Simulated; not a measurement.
A set of 12 reactions (hydrogenolysis), with CCSD(T)/CBS values in kJ/mol:

```csv
reaction,ΔE
`BC[SiH2]O` + H₂ → `BC[SiH3]` + H₂O,68.4
`O=C[SiH2]CS` + H₂ → `[SiH3]CS` + `C=O`,-31.8
`O=C[Si](F)(F)[SiH3]` + H₂ → `O=C[SiH](F)[SiH3]` + H–F,125.7
`BC(Cl)CC` + H₂ → `BC(C)Cl` + CH₄,-66.3
`N[SiH]1OCO1` + H₂ → `C1O[SiH2]O1` + NH₃,75.1
`C[Si]1(Cl)[SiH2][SiH2]1` + H₂ → `C[SiH]1[SiH2][SiH2]1` + HCl,73.1
`OBN([SiH3])[SiH3]` + H₂ → `BO` + `[SiH3]N[SiH3]`,95.5
`C[Si](C)(F)CC[SiH](F)F` + H₂ → `C[SiH](F)F` + `C[Si](C)(C)F`,-85.8
`CBO` + H₂ → `BC` + H₂O,127.0
`F[CH]([GeH3])CCl` + H₂ → `FCCCl` + GeH₄,-49.2
`CC#[C][GeH2][OH]` + H₂ → `C#[C][GeH2][OH]` + CH₄,-39.0
`[F][Zn][CH2]Cl` + H₂ → `[F][ZnH]` + `CCl`,-42.7
```

Calculated with an electronic-structure code (gas phase, PBE0-D4/def2-TZVP geometries, no zero-point term in ΔE). CBS: MP2 limit from def2 TZ/QZ plus the TZ coupled-cluster correction, frozen cores. This one scheme is used for every species. Functionals use def2-TZVPP. B3LYP here is the variant with VWN-RPA as its local correlation; programs differ in this. For Ge outer-core shells are correlated without core-valence functions, which leaves a few kJ/mol of doubt a bond. Scalar relativity is left out up to krypton. One conformer a species, not always the lowest. Close contacts that the SMILES don't draw, and that count in the energies: Cl···B 2.13 Å in `BC(Cl)CC`; Cl···B 2.13 Å in `BC(C)Cl`.

**Question.** Give the mean, mean absolute and largest difference (level minus CCSD(T)/CBS, kJ/mol) for: PBE-D4, r2SCAN-D4, B3LYP-D4, ωB97X-V, B2PLYP, r2SCAN, PBE0, MP2/def2-TZVPP, CCSD/def2-TZVPP, CCSD(T)/def2-TZVPP, HF/def2-QZVPP, HF/CBS(def2), MP2/CBS(def2), CCSD/CBS(def2). (An estimate is asked.)

**Answer.** The calculation gave: 
```
             level   mean  mean absolute  largest
            PBE-D4    2.2            4.4     11.0
         r2SCAN-D4    3.4            4.6     10.2
          B3LYP-D4    0.4            3.1     -6.7
           ωB97X-V   -1.3            3.0     -8.1
            B2PLYP   -4.0            5.6    -12.1
            r2SCAN    1.8            4.5      9.7
              PBE0   -6.5            7.5    -12.1
    MP2/def2-TZVPP    3.7            3.7      6.3
   CCSD/def2-TZVPP   -5.9            5.9    -10.6
CCSD(T)/def2-TZVPP   -1.7            2.2     -6.3
     HF/def2-QZVPP  -19.3           19.8    -37.8
      HF/CBS(def2)  -19.3           19.8    -37.9
     MP2/CBS(def2)    5.4            5.4     11.0
    CCSD/CBS(def2)   -4.2            4.2     -6.1
```

The largest T1 diagnostic in the set is 0.018, for `[F][ZnH]` (customary mark 0.02).

CCSD(T)/CBS is a level of theory with its own doubt, and the functionals carry their triple-zeta basis error, so these figures describe this set and don't rank the functionals.

Wall-clock times of runs on species here (2 to 20 atoms): PBE-D4/def2-TZVPP single point (35 runs), 0.1 to 5.5 s each on 2 to 6 threads, plus one NVIDIA H100 GPU for one of the runs; r2SCAN-D4/def2-TZVPP single point (35 runs), 0.2 to 11 s each on 2 to 6 threads, plus one NVIDIA H100 GPU for one of the runs; PBE0-D4/def2-TZVP relaxation (35 runs), 0.15 to 63 s each on 2 to 6 threads, plus one NVIDIA H100 GPU for 2 of the runs; PBE0-D4/def2-TZVP vibrational analysis (23 runs), 0.15 s to 4.3 min each on 2 to 4 threads. They ran on various AMD EPYC, Arm Neoverse and Intel Xeon processors (where recorded). Some hosts and some GPUs were shared, and the program was a development build.
